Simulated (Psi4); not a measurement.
H$_{6}$B$_{2}$, singlet, at a GFN2-xTB geometry; CAM-B3LYP/def2-SVPD (Psi4).

Psi4 was given this input:
```
memory 2 GB

molecule {
0 1
B     0.90405671    0.00013343   -0.00128492
B    -0.90405671   -0.00013343    0.00128492
H    -0.00015442    0.95045980   -0.00994557
H     1.51159528    0.01074595    1.00347935
H     1.50873984   -0.01030016   -1.00777209
H     0.00015442   -0.95045980    0.00994557
H    -1.50873984    0.01030016    1.00777209
H    -1.51159528   -0.01074595   -1.00347935
}

set {
  basis def2-svpd
  scf_type pk
  puream true
  d_convergence 1e-8
  dft_radial_points 99
  dft_spherical_points 590
}

energy('cam-b3lyp')
print_variables()
```

**Question.** What does Psi4 print? Leave out banner, timings and long lists.

**Answer.** 
```
   => Loading Basis Set <=

    Name: DEF2-SVPD
    Role: ORBITAL
    Keyword: BASIS

         ---------------------------------------------------------
                                   SCF
               by Justin Turney, Rob Parrish, Andy Simmonett
                          and Daniel G. A. Smith
                              RKS Reference
         ---------------------------------------------------------

  ==> Geometry <==

    Molecular point group: ci
    Full point group: Ci

    Geometry (in Angstrom), charge = 0, multiplicity = 1:

       Center              X                  Y                   Z               Mass
    ------------   -----------------  -----------------  -----------------  -----------------
         B            0.904056710000     0.000133430000    -0.001284920000    11.009305360000
         B           -0.904056710000    -0.000133430000     0.001284920000    11.009305360000
         H           -0.000154420000     0.950459800000    -0.009945570000     1.007825032230
         H            1.511595280000     0.010745950000     1.003479350000     1.007825032230
         H            1.508739840000    -0.010300160000    -1.007772090000     1.007825032230
         H            0.000154420000    -0.950459800000     0.009945570000     1.007825032230
         H           -1.508739840000     0.010300160000     1.007772090000     1.007825032230
         H           -1.511595280000    -0.010745950000    -1.003479350000     1.007825032230

  Running in ci symmetry.

  Rotational constants: A =      2.85804  B =      0.58107  C =      0.53915 [cm^-1]
  Rotational constants: A =  85681.78093  B =  17420.15464  C =  16163.16900 [MHz]
  Nuclear repulsion =   31.958230994979541

  Charge       = 0
  Multiplicity = 1
  Electrons    = 16
  Nalpha       = 8
  Nbeta        = 8

  ==> Algorithm <==

  SCF Algorithm Type is PK.
  DIIS enabled.
  MOM disabled.
  Fractional occupation disabled.
  Guess Type is SAD.
  Energy threshold   = 1.00e-06
  Density threshold  = 1.00e-08
  Integral threshold = 1.00e-12

  ==> Primary Basis <==

  Basis Set: DEF2-SVPD
    Blend: DEF2-SVPD
    Number of shells: 40
    Number of basis functions: 88
    Number of Cartesian functions: 92
    Spherical Harmonics?: true
    Max angular momentum: 2

  ==> DFT Potential <==

   => LibXC <=

    Version 7.1.2
    S. Lehtola, C. Steigemann, M. J. T. Oliveira, and M. A. L. Marques,  SoftwareX 7, 1–5 (2018) (10.1016/j.softx.2017.11.002)

   => Composite Functional: CAM-B3LYP <=

    CAM-B3LYP Hyb-GGA Exchange-Correlation Functional

    T. Yanai, D. P. Tew, and N. C. Handy,  Chem. Phys. Lett. 393, 51 (2004) (10.1016/j.cplett.2004.06.011)

    Deriv               =              1
    GGA                 =           TRUE
    Meta                =          FALSE

    Exchange Hybrid     =           TRUE
    MP2 Hybrid          =          FALSE

   => Exchange Functionals <=

    0.3500         Becke 88 [omega = 0.3300]
    0.4600   Short-range recipe for B88 functional - erf [omega = 0.3300]

   => Exact (HF) Exchange <=

    0.4600            HF,LR [omega = 0.3300]
    0.1900               HF

   => Correlation Functionals <=

    0.1900   Vosko, Wilk & Nusair (VWN5)
    0.8100   Lee, Yang & Parr

   => LibXC Density Thresholds  <==

    XC_HYB_GGA_XC_CAM_B3LYP:  1.00E-14

   => Molecular Quadrature <=

    Radial Scheme          =       TREUTLER
    Pruning Scheme         =           NONE
    Nuclear Scheme         =       TREUTLER

    Blocking Scheme        =         OCTREE
    BS radius alpha        =              1
    Pruning alpha          =              1
    Radial Points          =             99
    Spherical Points       =            590
    Total Points           =         444780
    Total Blocks           =           3178
    Max Points             =            256
    Max Functions          =             88
    Weights Tolerance      =       1.00E-15

  ==> Integral Setup <==

  Using in-core PK algorithm.
[...]
      Number of basis functions:        88

      Integral cutoff                 1.00e-12
      Number of threads:                 1

  Performing in-core PK
  Using 23008458 doubles for integral storage.
  We computed 336570 shell quartets total.
  Whereas there are 336610 unique shell quartets.

  Computing range-separated integrals for PK
  We computed 336570 wK shell quartets total.
  Whereas there are 336610 wK unique shell quartets.

  ==> DiskJK: Disk-Based J/K Matrices <==

    J tasked:                  Yes
    K tasked:                  Yes
    wK tasked:                 Yes
    Omega:               3.300E-01
    Schwarz Cutoff:          1E-12

  Minimum eigenvalue in the overlap matrix is 6.6517954230E-05.
  Reciprocal condition number of the overlap matrix is 9.1056818895E-06.
    Using symmetric orthogonalization.

  ==> Pre-Iterations <==

  SCF Guess: Superposition of Atomic Densities via on-the-fly atomic UHF (no occupation information).

   -------------------------
    Irrep   Nso     Nmo
   -------------------------
     Ag        44      44
     Au        44      44
   -------------------------
    Total      88      88
   -------------------------

  ==> Iterations <==

                        Total Energy        Delta E     RMS |[F,P]|

   @RKS iter SAD:   -52.64232484268012   -5.26423e+01   0.00000e+00
   @RKS iter   1:   -53.12790939222462   -4.85585e-01   4.50516e-03 ADIIS/DIIS
   @RKS iter   2:   -53.17213919667151   -4.42298e-02   2.36814e-03 ADIIS/DIIS
   @RKS iter   3:   -53.18682575561355   -1.46866e-02   1.36172e-04 ADIIS/DIIS
   @RKS iter   4:   -53.18688946344663   -6.37078e-05   2.94581e-05 DIIS
   @RKS iter   5:   -53.18689269694509   -3.23350e-06   2.38536e-06 DIIS
   @RKS iter   6:   -53.18689272826391   -3.13188e-08   2.62078e-07 DIIS
   @RKS iter   7:   -53.18689272874183   -4.77925e-10   2.67438e-08 DIIS
   @RKS iter   8:   -53.18689272874602   -4.18510e-12   1.75667e-09 DIIS
  Energy and wave function converged.

  ==> Post-Iterations <==

   Electrons on quadrature grid:
      Ntotal   =   16.0000031635 ; deviation = 3.163e-06

    Orbital Energies [Eh]
    ---------------------

    Doubly Occupied:

[...]
    Virtual:

[...]
    Final Occupation by Irrep:
             Ag    Au
    DOCC [     4,    4 ]
    NA   [     4,    4 ]
    NB   [     4,    4 ]

  @RKS Final Energy:   -53.18689272874602

   => Energetics <=

    Nuclear Repulsion Energy =             31.9582309949795409
    One-Electron Energy =                -131.8837755458776542
    Two-Electron Energy =                  53.9203793927461632
    DFT Exchange-Correlation Energy =      -7.1817275705940684
    Empirical Dispersion Energy =           0.0000000000000000
    VV10 Nonlocal Energy =                  0.0000000000000000
    Total Energy =                        -53.1868927287460167

Computation Completed

Properties will be evaluated at   0.000000,   0.000000,   0.000000 [a0]

Properties computed using the SCF density matrix

 Multipole Moments:

 ------------------------------------------------------------------------------------
     Multipole            Electronic (a.u.)      Nuclear  (a.u.)        Total (a.u.)
 ------------------------------------------------------------------------------------

 L = 1.  Multiply by 2.5417464519 to convert [e a0] to [Debye]
 Dipole X            :          0.0000000            0.0000000            0.0000000
 Dipole Y            :          0.0000000           -0.0000000           -0.0000000
 Dipole Z            :          0.0000000            0.0000000            0.0000000
 Magnitude           :                                                    0.0000000

 ------------------------------------------------------------------------------------

  Variable Map:
  ----------------------------------------------------------------------------
[...]
  Array Variable Map:
  ----------------------------------------------------------------------------
[...]
[...]
```
